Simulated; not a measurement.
Results of a calculation; reference values are marked as such.
All-electron atom: Pm in [Xe] 4f7 (not the ground configuration). Code: a radial shooting solver on a logarithmic mesh with Libxc functionals. Model: scalar-relativistic Kohn-Sham, PBE, spin-polarised, spherical densities, finite nucleus; open shells are filled with parallel spins first (spin-orbit coupling, left out, can overturn this in heavy ions); Fermi nuclear charge, rms radius 4.962 fm.

X-ray form factor f0, the Fourier transform of the density (f0(0) = 61):

sin(theta)/lambda (1/angstrom)  f0 (electrons)
0.05                                    59.231
0.1                                     56.782
0.15                                    53.502
0.2                                     49.917
0.25                                    46.401
0.3                                     43.161
0.4                                     37.681
0.5                                     33.278
0.6                                     29.588
0.8                                     23.782
1                                       19.831
1.25                                    16.717
1.5                                     14.511
2                                       10.729

Cost: the run behind this needed 0.75 s of wall time on one thread (processor not recorded).
